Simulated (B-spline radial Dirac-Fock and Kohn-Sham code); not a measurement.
Two-hole binding energies of Db³⁺

System: Db³⁺, 1s2 2s2 2p6 3s2 3p6 3d10 4s2 4p6 4d10 4f14 5s2 5p6 5d10 5f14 6s2 6p6 6d2 (predicted ground configuration).

Level of theory: relaxed Dirac-Fock hole states (ΔSCF) with Breit and QED corrections and a finite nucleus; a radial atomic solver. U is the two-hole binding energy less the two single-hole energies, the effective repulsion of the holes after relaxation. Each two-hole energy is an average over J within one jj subconfiguration.

```tsv
holes	E(a) (eV)	E(b) (eV)	E(ab) (eV)	U (eV)
1s⁻²	160759.8	160759.8	324180.4	2660.8
1s⁻¹ 2p3/2⁻¹	160759.8	23425.8	184718.2	532.6
1s⁻¹ 3p1/2⁻¹	160759.8	8022.4	169038.5	256.3
1s⁻¹ 3p3/2⁻¹	160759.8	6228.8	167167.2	178.7
1s⁻¹ 3d5/2⁻¹	160759.8	5188.5	166106.7	158.4
2s⁻²	31920.1	31920.1	64255.3	415.1
2s⁻¹ 2p3/2⁻¹	31920.1	23425.8	55682.9	337.0
2s⁻¹ 3d3/2⁻¹	31920.1	5515.4	37603.8	168.3
2p3/2⁻¹ 3s⁻¹	23425.8	8491.1	32076.6	159.7
3p3/2⁻²	6228.8	6228.8	12558.9	101.3
3d3/2⁻¹ 3d5/2⁻¹	5515.4	5188.5	?	?
4d3/2⁻²	1324.9	1324.9	2693.8	44.0
4f5/2⁻²	785.7	785.7	1617.6	46.3
4f5/2⁻¹ 4f7/2⁻¹	785.7	761.7	1594.7	47.4
```

Q: Give the missing two-hole energy and U.

A: E(ab) = 10825.7 eV and U = 121.7 eV.

Values without a named source are computed, but for edge energies of neutral atoms, which are taken from tables.
